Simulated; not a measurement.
Reactions of CH3BBrF, SMILES `BC(F)Br`.

Gas-phase electronic energies from the program, PBE0-D4/def2-TZVP geometries. CBS: MP2 limit from def2 TZ/QZ plus the TZ coupled-cluster correction, frozen cores. This one scheme is used for every species. For Br, Ge outer-core shells are correlated without core-valence functions, which leaves a few kJ/mol of doubt a bond. Scalar relativity is left out up to krypton. Each species was taken in one conformer, which may not be the lowest. Close contacts that the SMILES don't draw, and that count in the energies: Br···B 2.28 Å in `BC(F)Br`; Cl···B 2.15 Å in `BC(F)Cl`.

Task: Order these by ΔE at CCSD(T)/CBS, lowest first. (Best estimate.)
A. `BC(F)Br` + `N[SiH3]` → `BN[SiH3]` + `FCBr`
B. `BC(F)Br` + GeH₄ → `B[CH]([GeH3])Br` + H–F
C. `BC(F)Br` + HBr → `FC(Br)Br` + BH₃
D. `BC(F)Br` + `FC1N[SiH2]1` → `BN1[SiH2]C1F` + `FCBr`
E. `BC(F)Br` + `BC` → `BCC(F)Br` + BH₃
F. `BC(F)Br` + HCl → `BC(F)Cl` + HBr
G. `BC(F)Br` + `O[SiH2][SiH3]` → `B[SiH2][SiH2]O` + `FCBr`

Result: A (-116.4 kJ/mol), D (-108.0 kJ/mol), B (-78.7 kJ/mol), F (+18.3 kJ/mol), G (+38.8 kJ/mol), E (+51.1 kJ/mol), C (+98.0 kJ/mol).

Largest T1 diagnostic: 0.014, for `B[SiH2][SiH2]O`.

Wall-clock times of runs on species here (2 to 11 atoms): PBE0-D4/def2-TZVP relaxation (18 runs), 0.65 to 71 s each; PBE0-D4/def2-TZVP vibrational analysis (16 runs), 1.2 s to 3.8 min each. They ran on 2 to 4 threads of various AMD EPYC and Arm Neoverse processors (where recorded). Some hosts were shared, so the times are rough. The program was a development build.
